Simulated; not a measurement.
Program: an electronic-structure code.

The input (input.yaml):

```yaml
accuracy: low
crystal:
  lattice:
    - [5.9, 0.0, 0.0]
    - [-4.425, 7.664325, 0.0]
    - [0.0, 0.0, 4.6846]
  atoms:
    - { symbol: Ti, position: [0.05680253, 0.00331674, -0.00669125] }
    - { symbol: Ti, position: [0.1210636, 0.2189338, 0.52580491] }
    - { symbol: Ti, position: [-0.04416745, 0.32705875, 0.00953658] }
    - { symbol: Ti, position: [0.18330859, 0.56345262, 0.45554695] }
    - { symbol: Ti, position: [0.00445615, 0.69732834, -0.00795972] }
    - { symbol: Ti, position: [0.18113367, 0.87944959, 0.51612048] }
    - { symbol: Ti, position: [0.55877629, -0.02108974, 0.03333999] }
    - { symbol: Ti, position: [0.60520012, 0.22063908, 0.49185028] }
    - { symbol: Ti, position: [0.49226972, 0.3565627, -0.00794157] }
    - { symbol: Ti, position: [0.6334923, 0.52458945, 0.47271824] }
    - { symbol: Ti, position: [0.47819868, 0.66143117, -0.03957128] }
    - { symbol: Ti, position: [0.74090788, 0.89820539, 0.52129823] }
    - { symbol: H, position: [0.68329441, 0.18046682, 1.82858825] }
basis:
  ecutwfc: 420.0
kpoints:
  mp_grid: { grid: [3, 2, 4] }
hamiltonian:
  xc: pbe
  dispersion: d3bj
scf:
  occupations: { method: fermi_dirac, width: 0.15 }
  lower_state_search: "off"
  max_iter: 93
md:
  timestep: -0.5
  n_steps: 25
  ensemble: nvt_langevin
  temperature: 1680.0
  initial_velocities: maxwell_boltzmann
  seed: 83078
  friction: 0.005
```

Command:

```bash
$ dft run input.yaml --threads 2 --pin off --max-ram 5120MiB --backend cpu --events-out ev --progress --plain --runs-dir out
```

Task: Does this input run?

Result: The program refused the input.

```
Error: invalid value for `md.timestep`: must be finite and > 0; got -0.5 fs
```

Cost: the PBE-D3(BJ) dynamics run behind this (13 atoms in its input) lasted 0.02 s of wall time on 2 threads of AMD EPYC 9R45 (Zen 5). The host was shared, and the program was a development build.
